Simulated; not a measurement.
Q: Successive ionisation energies (eV) of one element, from differences of total energies of ions in their ground configurations, starting at charge 22: 566.77, 597.28, 628.15, 763.51, 796.57, 829.86, 863.37, 974.98, 1011.8, 1117.3, 1155.0, 1361.4, 1426.4, 1492.5, 1559.7, 1627.9, 1697.2, 1767.6, 1839.0, 1927.4, 2001.7, 2076.9. Method: Dirac Kohn-Sham, relativistic LDA (MacDonald-Vosko exchange, VWN5 correlation), spin-unpolarised, spherical densities, finite nucleus; open shells fill j = l - 1/2 first; Fermi nuclear charge, rms radius 5.7436 fm; computed with a radial shooting solver on a logarithmic mesh with Libxc functionals. Which element is it?

A: Neptunium (Z = 93). The first species listed is Np22+ in [Xe] 4f14 5d3, the last Np43+ in [Kr] 4d10 4f4.

Run times: 23 timed runs behind this needed 0.1 to 0.14 s of wall time each (median 0.11 s), on one thread (processor not recorded).
